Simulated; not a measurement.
Input:

Input:
```yaml
crystal:
  periodic: [false, false, false]
  atoms:
    - {symbol: K, position_ang: [-0.00000000, -0.00000000, -0.77636802]}
    - {symbol: O, position_ang: [0.00000000, 0.00000000, 1.53236270]}
    - {symbol: H, position_ang: [0.00000000, 0.00000000, 2.49209083]}
basis:
  gaussian:
    orbitals: def2-TZVPD
hamiltonian:
  xc: {name: wB97X}
total_charge: -1
magnetization: {spin_polarized: true, initial_magnetization: 1}
```

Task: What final total energy does it print?

Result: -675.79310 Eh (wB97X/def2-TZVPD). The basis has 85 functions.
